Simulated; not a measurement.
Reactions of AlH$_{6}$NOSi, SMILES `[NH2][AlH][SiH2]O`.

Isolated molecules relaxed with PBE0-D4/def2-TZVP; ΔE leaves out vibrations. CBS: MP2 limit from def2 TZ/QZ plus the TZ coupled-cluster correction, frozen cores. This one scheme is used for every species. Functionals use def2-TZVPP. def2 core potentials past Kr. For Br, Se, Te outer-core shells are correlated without core-valence functions, which leaves a few kJ/mol of doubt a bond. Scalar relativity is left out up to krypton. One conformer a species, not always the lowest. Close contacts that the SMILES don't draw, and that count in the energies: H···B 1.32 Å in `CB[BH][AlH][NH2]`.

```tsv
reaction	B2PLYP (eV)	r2SCAN-D4 (eV)	ωB97X-V (eV)
`[NH2][AlH][SiH2]O` + `CC=[Se]` → `[NH2][AlH][CH2]C=[Se]` + silanol	-0.34	-0.38	-0.30
`[NH2][AlH][SiH2]O` + `OCS` → `O[SiH2]OCS` + `[NH2][AlH2]`	-1.44	-1.40	-1.40
`[NH2][AlH][SiH2]O` + `CN[SiH2]F` → `CN([SiH2]O)[SiH2]F` + `[NH2][AlH2]`	-0.85	-0.81	-0.85
`[NH2][AlH][SiH2]O` + `BS` → `B[S][AlH][NH2]` + silanol	-1.15	-1.11	-1.11
`[NH2][AlH][SiH2]O` + H₂S → `[NH2][AlH][SiH2]S` + H₂O	0.21	0.13	0.18
`[NH2][AlH][SiH2]O` + `C#CBBC` → `CB[BH][AlH][NH2]` + `C#C[SiH2]O`	-0.28	-0.44	-0.24
`[NH2][AlH][SiH2]O` + CH₃SH → `CS[SiH2][AlH][NH2]` + H₂O	0.24	0.13	0.19
`[NH2][AlH][SiH2]O` + HBr → `[NH2][AlH][Br]` + silanol	-1.89	-1.83	-1.83
`[NH2][AlH][SiH2]O` + `[SiH3]S` → `O[SiH2]S[SiH3]` + `[NH2][AlH2]`	-0.89	-0.90	-0.89
`[NH2][AlH][SiH2]O` + H₂Te → `[NH2][AlH][SiH2][TeH]` + H₂O	0.08	-0.01	0.07
```

Give the CCSD(T)/CBS values in the same order. (Estimate.)

Computed: -0.32, -1.41, -0.88, -1.16, 0.12, -0.45, 0.11, -1.87, -0.91, -0.07 eV.

Largest T1 diagnostic: 0.017, for `[NH2][AlH][CH2]C=[Se]`.

Wall times of runs on species here (2 to 14 atoms): PBE0-D4/def2-TZVPP single point (25 runs), 0.2 to 8 s each on 2 to 4 threads, plus one NVIDIA H100 GPU for one of the runs; PBE0-D4/def2-TZVP vibrational analysis (22 runs), 0.8 s to 7.4 min each on 2 to 4 threads, plus one NVIDIA H100 GPU for one of the runs. They ran on various AMD EPYC, Arm Neoverse and Intel Xeon processors (where recorded). Some hosts and some GPUs were shared with other jobs. The program was a development build.
